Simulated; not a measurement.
Born–Oppenheimer molecular dynamics of BClFH2N (6 atoms, charge 0, multiplicity 1). It starts from a relaxed structure.

The calculation used an electronic-structure code, RKS PBE-D4/def2-SVP.

```yaml
ensemble: NVE (velocity Verlet)
time_step: 2.5 fs
steps_asked: 40
starting_velocities_drawn_for: 200 K
seed: 269426
```

First frame:

```xyz
6
Properties=species:S:1:pos:R:3
B 0.048 -0.043 -0.060
F -0.028 -0.579 1.166
N 1.265 -0.007 -0.750
H 2.126 -0.382 -0.351
H 1.359 0.391 -1.682
Cl -1.436 0.619 -0.787
```

(1) What does the run give?

(2) What happens to the structure?

(3) How do temperature and energy run in time?

## Answers

(1) All steps were run.

```json
{
 "steps done": "40",
 "time covered": "100 fs",
 "mean temperature over the second half": "236 K",
 "spread of the potential energy over the second half": "41.1 meV per atom",
 "mean potential energy of the second half above the start": "51.0 meV per atom"
}
```

The conserved energy changed by up to 210 meV per atom, so the integration failed: the time step of 2.5 fs is too long for the fastest motions that this run met, and the later frames carry no physical meaning.

(2) The same pairs are bonded in the first frame and the last. Pairs count as bonded within 1.25 times the sum of covalent radii (0.12 Å more for H–H). This is one draw of velocities; another would differ in detail.

(3) 
```csv
time (fs),T (K),potential energy less start (eV),conserved less start (meV/atom)
0.0,200,0.000,0.00
2.5,156,0.034,1.85
5.0,100,0.060,1.44
7.5,75,0.070,0.81
10.0,84,0.071,1.88
12.5,107,0.051,0.60
15.0,94,0.060,0.79
17.5,56,0.089,2.32
20.0,53,0.082,1.09
22.5,76,0.073,1.58
25.0,91,0.072,2.71
27.5,100,0.059,1.30
30.0,96,0.069,2.61
32.5,92,0.079,3.94
35.0,116,0.057,2.27
37.5,140,0.053,3.64
40.0,145,0.060,5.29
42.5,147,0.047,3.28
45.0,115,0.076,5.34
47.5,79,0.109,7.79
50.0,94,0.083,4.68
52.5,112,0.088,7.17
55.0,112,0.113,11.18
57.5,131,0.078,6.99
60.0,114,0.104,10.02
62.5,96,0.157,17.25
65.0,138,0.113,13.45
67.5,167,0.113,15.92
70.0,131,0.217,30.25
72.5,190,0.192,31.05
75.0,241,0.180,33.52
77.5,163,0.481,76.99
80.0,476,0.585,121.25
82.5,490,0.627,129.58
85.0,185,0.530,87.13
87.5,317,0.176,39.41
90.0,153,0.422,66.27
92.5,194,0.419,69.29
95.0,427,0.132,41.60
97.5,301,0.614,111.01
100.0,714,1.004,211.72
```

The run took 66 s on 1 thread of Arm Neoverse V2, on a shared host, peak memory 0.11 GiB.
